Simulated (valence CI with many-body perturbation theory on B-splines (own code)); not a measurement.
# Fl CII: electric-dipole lines

Level of theory: valence CI with perturbative core correlation (CI+MBPT): three valence electrons over a frozen Dirac-Fock core [Ne], a basis of 11 s, 11 p, 9 d, 7 f, 5 g, 2 h, 1 i functions for each j, with the one-electron correlation potential Σ1, the two-electron term Σ2, the three-electron term Σ3, Breit, model QED; selected CI, second order for the rest (own B-spline code, finite nucleus).

No measured spectrum was set against this ion. As an estimate, large intervals hold to a few tenths of a per cent, small ones and those within an open d or f shell to about a per cent. The start configuration was taken from a lighter ion of the sequence.

Lines 101 to 150 of 237 in falling wavelength, among levels below 639.36 Ry, chosen from the strongest by gf and those to the six lowest levels. Wavelengths and rates use the calculated energies. Electric multipoles are in the length gauge, E1 and E2 with the static RPA response of the core. Weak lines are less certain than strong ones. Lines between different terms over intervals too small for the method are left out, as are lines whose strength nearly cancels.

Levels are named by their leading jj configuration (3d3/2^4 stands for four electrons in 3d with j = 3/2), which in mixed levels can hold well under half, so a name can repeat and another be missing. Letters in brackets count levels of one name in rising energy.

```csv
λ vac (nm),Upper,Lower,A (s⁻¹),S (a.u.) with core polarisation,S without
0.3384,(3p1/2 3p3/2 3d3/2) J=5/2 [a],(3s 3p1/2 3d3/2) J=5/2,2.67e+13,3.06e-03,3.09e-03
0.3381,(3p1/2 3d3/2^2) J=5/2,(3p1/2^2 3d3/2) J=3/2,4.42e+13,5.05e-03,5.11e-03
0.3374,(3p1/2 3p3/2^2) J=3/2,(3s 3p1/2 3p3/2) J=3/2 [b],2.02e+13,1.53e-03,1.55e-03
0.3371,(3p1/2 3p3/2 3d5/2) J=5/2 [a],(3s 3p1/2 3d5/2) J=7/2,1.34e+13,1.52e-03,1.54e-03
0.3371,(3s 3p3/2 3d3/2) J=3/2 [b],(3s^2 3d3/2) J=3/2,7.71e+13,5.83e-03,5.89e-03
0.3370,(3p1/2 3p3/2 3d5/2) J=5/2 [b],(3s 3p1/2 3d5/2) J=3/2,3.66e+13,4.14e-03,4.18e-03
0.3369,(3p1/2 3p3/2 3d3/2) J=3/2 [a],(3s 3p1/2 3d3/2) J=5/2,4.35e+13,3.28e-03,3.32e-03
0.3366,(3p1/2 3p3/2 3d5/2) J=5/2 [b],(3s 3p1/2 3d5/2) J=5/2 [b],1.77e+13,2.00e-03,2.02e-03
0.3366,(3s 3p3/2 3d3/2) J=5/2 [a],(3s 3p1/2 3p3/2) J=5/2,1.05e+13,1.19e-03,1.20e-03
0.3365,(3p1/2 3p3/2 3d5/2) J=7/2 [a],(3s 3p1/2 3d5/2) J=5/2 [a],1.11e+14,1.66e-02,1.68e-02
0.3364,(3s 3p1/2 3p3/2) J=3/2 [b],(3s^2 3p1/2) J=1/2,3.73e+13,2.80e-03,2.83e-03
0.3364,(3s 3p3/2 3d5/2) J=7/2 [b],(3s^2 3d5/2) J=5/2,2.30e+14,3.46e-02,3.49e-02
0.3361,(3p1/2 3p3/2 3d3/2) J=1/2 [b],(3s 3p1/2 3d3/2) J=1/2,3.79e+13,1.42e-03,1.43e-03
0.3357,(3p1/2^2 3p3/2) J=3/2,(3s 3p1/2^2) J=1/2,2.11e+13,1.58e-03,1.59e-03
0.3357,(3p1/2 3p3/2 3d3/2) J=7/2,(3s 3p1/2 3d3/2) J=5/2,1.72e+14,2.56e-02,2.59e-02
0.3356,(3p1/2 3p3/2 3d5/2) J=1/2,(3s 3p1/2 3d5/2) J=3/2,3.35e+13,1.25e-03,1.26e-03
0.3356,(3s 3p3/2 3d3/2) J=5/2 [c],(3s^2 3d3/2) J=3/2,4.10e+14,4.58e-02,4.63e-02
0.3352,(3s 3p3/2 3d3/2) J=1/2 [a],(3s 3p1/2 3p3/2) J=3/2 [b],1.80e+13,6.68e-04,6.75e-04
0.3351,(3p1/2 3p3/2 3d3/2) J=5/2 [a],(3s 3p1/2 3d3/2) J=3/2 [a],6.24e+13,6.95e-03,7.02e-03
0.3350,(3s 3d3/2 3d5/2) J=5/2 [a],(3s 3p1/2 3d5/2) J=3/2,7.47e+12,8.32e-04,8.42e-04
0.3350,(3p1/2 3p3/2^2) J=3/2,(3s 3p1/2 3p3/2) J=5/2,3.96e+13,2.94e-03,2.97e-03
0.3349,(3s 3p3/2 3d3/2) J=3/2 [a],(3s 3p1/2 3p3/2) J=3/2 [b],1.30e+13,9.65e-04,9.74e-04
0.3348,(3p1/2 3p3/2 3d5/2) J=5/2 [b],(3s 3p1/2 3d5/2) J=7/2,2.93e+13,3.26e-03,3.29e-03
0.3348,(3p1/2 3p3/2 3d5/2) J=3/2 [a],(3s 3p1/2 3d5/2) J=5/2 [a],2.98e+13,2.21e-03,2.23e-03
0.3344,(3p1/2 3p3/2 3d5/2) J=3/2 [b],(3s 3p1/2 3d5/2) J=5/2 [b],8.63e+13,6.37e-03,6.43e-03
0.3343,(3p1/2 3p3/2^2) J=1/2,(3s 3p1/2 3p3/2) J=3/2 [b],1.71e+14,6.30e-03,6.37e-03
0.3341,(3s 3p3/2 3d3/2) J=1/2 [b],(3s^2 3d3/2) J=3/2,3.05e+14,1.12e-02,1.13e-02
0.3340,(3s 3p1/2 3p3/2) J=1/2,(3s^2 3p1/2) J=1/2,2.47e+14,9.08e-03,9.17e-03
0.3339,(3s 3p3/2^2) J=1/2,(3s^2 3p3/2) J=3/2,1.81e+14,6.66e-03,6.73e-03
0.3336,(3s 3p3/2 3d3/2) J=5/2 [a],(3s 3p1/2 3p3/2) J=3/2 [a],2.27e+13,2.50e-03,2.52e-03
0.3336,(3p1/2 3p3/2 3d3/2) J=3/2 [a],(3s 3p1/2 3d3/2) J=3/2 [a],9.35e+13,6.85e-03,6.92e-03
0.3336,(3s 3p3/2 3d5/2) J=3/2 [b],(3s^2 3d5/2) J=5/2,2.27e+14,1.66e-02,1.68e-02
0.3335,(3s 3p3/2 3d3/2) J=5/2 [b],(3s 3p1/2 3p3/2) J=3/2 [b],5.27e+13,5.79e-03,5.84e-03
0.3333,(3s 3p3/2 3d5/2) J=5/2 [b],(3s^2 3d5/2) J=5/2,2.11e+14,2.31e-02,2.33e-02
0.3333,(3p1/2 3p3/2 3d3/2) J=3/2 [c],(3s 3p1/2 3d3/2) J=1/2,2.05e+14,1.50e-02,1.51e-02
0.3332,(3p1/2 3p3/2 3d5/2) J=7/2 [b],(3s 3p1/2 3d5/2) J=5/2 [a],5.59e+13,8.17e-03,8.26e-03
0.3332,(3s 3d3/2^2) J=5/2,(3s 3p1/2 3d3/2) J=3/2 [b],3.43e+14,3.75e-02,3.79e-02
0.3330,(3p1/2 3p3/2 3d3/2) J=1/2 [a],(3s 3p1/2 3d3/2) J=3/2 [a],1.64e+14,5.98e-03,6.04e-03
0.3329,(3s 3d3/2 3d5/2) J=5/2 [a],(3s 3p1/2 3d5/2) J=7/2,2.01e+13,2.19e-03,2.22e-03
0.3329,(3s 3p3/2^2) J=3/2,(3s^2 3p3/2) J=3/2,3.67e+14,2.68e-02,2.70e-02
0.3326,(3s 3p3/2 3d3/2) J=3/2 [a],(3s 3p1/2 3p3/2) J=5/2,7.17e+12,5.21e-04,5.27e-04
0.3323,(3p1/2 3p3/2 3d5/2) J=5/2 [b],(3s 3p1/2 3d5/2) J=5/2 [a],5.52e+13,6.00e-03,6.05e-03
0.3322,(3p1/2 3p3/2 3d3/2) J=3/2 [b],(3p1/2^2 3p3/2) J=3/2,8.97e+13,6.49e-03,6.56e-03
0.3320,(3p1/2 3p3/2^2) J=3/2,(3s 3p1/2 3p3/2) J=3/2 [a],5.13e+13,3.71e-03,3.74e-03
0.3319,(3s 3d3/2 3d5/2) J=7/2 [a],(3s 3p1/2 3d5/2) J=7/2,1.32e+14,1.90e-02,1.92e-02
0.3319,(3p1/2 3p3/2 3d3/2) J=5/2 [b],(3p1/2^2 3p3/2) J=3/2,6.98e+13,7.55e-03,7.64e-03
0.3318,(3p1/2 3p3/2 3d3/2) J=5/2 [b],(3s 3p1/2 3d3/2) J=5/2,7.26e+13,7.86e-03,7.94e-03
0.3317,(3s 3p3/2 3d3/2) J=7/2,(3s 3p1/2 3p3/2) J=5/2,1.41e+14,2.03e-02,2.06e-02
0.3314,(3s 3p3/2 3d3/2) J=3/2 [b],(3s 3p1/2 3p3/2) J=1/2,1.36e+14,9.79e-03,9.90e-03
0.3312,(3p1/2 3p3/2 3d3/2) J=1/2 [b],(3p1/2^2 3p3/2) J=3/2,1.25e+14,4.49e-03,4.55e-03
```

The run behind this took 1.7 min of wall time on one thread of Arm Neoverse V1. The host was shared with other jobs, which can slow a run.
